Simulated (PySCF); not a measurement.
## Checking a proposed structure

A compound C₆H₇P₃ gives the data below (simulated from a calculation) and was assigned the structure `C=Cc1pcpc(C)p1`.

$^{13}$C{$^{1}$H} NMR (computed): δ 223.5 (C), 187.6 (CH, 2C), 31.7 (CH), 29.0 (CH2, 2C).

$^{1}$H NMR (400 MHz, computed): δ 10.88 (m, 2H), 2.93 (m, 1H), 1.81 (m, 2H), 1.42 (m, 2H).

Computed data (PySCF): σ from GIAO-PBE0/pcSseg-1, geometry from GFN2-xTB. No solvent model, single conformer, no relativistic terms, equivalent nuclei averaged.

δ = σ(ref) − σ, references computed at the same level: $^{1}$H (31.72 ppm), $^{13}$C (186.93 ppm) vs TMS.

**Question.** Compare with the shifts computed for the proposed structure, pairing carbons in order of shift.

**Answer.** Numbering as in the mapped SMILES `[CH2:1]=[CH:2][c:3]1[p:4][cH:5][p:6][c:7]([CH3:8])[p:9]1`. Each H is labelled by its parent atom.

```tsv
atom	computed for proposal	given list	difference
C7	214.7	223.5	-8.8
C3	208.4	187.6	+20.8
C5	189.2	187.6	+1.6
C2	151.3	31.7	+119.6
C1	119.9	29.0	+90.9
C8	31.7	29.0	+2.7
```

The rms difference is 62.1 ppm and the largest +119.6 ppm at C2 (alkene CH). The proposal also would give 6 carbon signals, not 4. The carbon types in order of shift don't match either: C, C, CH, CH, CH2, CH3 for the proposal against C, CH, CH, CH, CH2, CH2 in the data. The proposal doesn't fit.

**Question.** Which isomer fits?

**Answer.** SMILES c1pcpc(C2CC2)p1.

δC 223.5: substituted aromatic carbon. δC 187.6: aromatic CH. δC 31.7, 29.0: three-membered-ring carbon. δH 10.88: hydrogen on an aromatic CH; aromatic region.

This is the structure that produced the data.

Splittings by $^{31}$P in the carbon and heteronuclear signals aren't shown, as no couplings were computed. Shifts are as computed. Against solution values, carbons near 30 ppm lie about +3 ppm off and those near 130 ppm about +5 ppm. Of 1211 compounds with measured shifts, 218 miss one by over three times the rms of a fit or turn the order of signals round; such compounds aren't used in these exercises. Multiplicities follow the n + 1 count of equivalent neighbours, as no J values were calculated; m marks all less simple cases, F and P coupling included.

Time and hardware: of two timed runs behind this (PBE0/pcSseg-1 NMR shielding; inputs of 16 atoms), the shorter needed 50 s of wall time and the longer 52 s, on one thread of Arm Neoverse V1 or Intel Xeon Platinum 8488C. The hosts were shared, so the times are rough.
